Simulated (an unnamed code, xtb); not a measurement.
One start relaxed at several levels (xtb for GFN2-xTB, else the unnamed code in def2-TZVP with def2 ECPs; the unnamed code runs restricted): ZrOF2, start shape: trigonal planar.

```xyz
4

Zr    -0.0021     0.0291    -0.0267
O     -0.1217     1.6971    -1.5577
F     -1.9325    -0.5012     1.3423
F      2.0563    -1.2249     0.2421
```
Charge 0, spin multiplicity 1.

The start is planar with C2v symmetry, which a relaxation tends to keep; saddle points are then followed down their imaginary modes, and whether a run stops on one can hang on numerical noise. Bonds are judged by distance (1.2 times the sum of covalent radii, 1.32 for bridging hydrogen, 1.5 where pieces are held stiffly; atoms across a flat four-ring of two O, N, S or halogen bridges, and doubly bridged s-block atoms, are not joined).

```tsv
level	first stationary point	lowering from it (kcal/mol)	final structure	point group	F–Zr bonds (Å)	O–Zr bonds (Å)	lowest mode (cm⁻¹)	rough cost (core-s, shared machine)
GFN2-xTB	first-order saddle, 74i cm⁻¹	1.1	same bonds, pyramidal, angles summing to 337°	Cs	1.869	1.746	94	-
PBE-D3(BJ)	first-order saddle, 95i cm⁻¹	1.7	same bonds, pyramidal, angles summing to 338°	Cs	1.945	1.757	113	90
```
